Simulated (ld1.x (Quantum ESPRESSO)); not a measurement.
## Configuration tests for astatine (TM semilocal)

At (Z = 85), norm-conserving Troullier–Martins (semilocal form), made with ld1.x (Quantum ESPRESSO) 7.5 (PBE, scalar-relativistic). Core [Xe] 4f14 5d10, reference 6s1.75 6p5.25. Waves: 6p (bound): rc 2.20 bohr; 6d channel at 0.4 Ry: rc 2.05 bohr; 6s (bound): rc 1.50 bohr. Local part: the s channel. Core correction: none.

Energies are relative to the spin-unpolarised reference configuration 6s1.75 6p5.25; without spin polarisation the order of configurations can differ from experiment.

| valence configuration | charge | ΔE all-electron (eV) | error AE − PS (meV) |
| --- | --- | --- | --- |
| 6s2 6p5 | 0 | -3.186 | +0.9 |
| 6s2 6p4 | +1 | 7.298 | -5.2 |
| 6s2 6p3 | +2 | 26.000 | -22 |
| 6s2 6p4.5 | +0.5 | 1.080 | -1.2 |
| 6s2 6p5.3 | -0.3 | -4.862 | +1.6 |
| 6s1 6p6 | 0 | 9.679 | +3.3 |

**Question.** What are ΔE and the potential's error for 6s1 6p5?

**Answer.** ΔE = 20.837 eV all-electron; the error (AE − PS) is -3.1 meV.

Levels in the configuration 6s1 6p6:

```csv
level,all-electron (eV),pseudo (eV)
6s,-20.314,-20.296
6p,-7.289,-7.289
```

The run behind this took 1.7 s of wall time on one thread (processor not recorded).
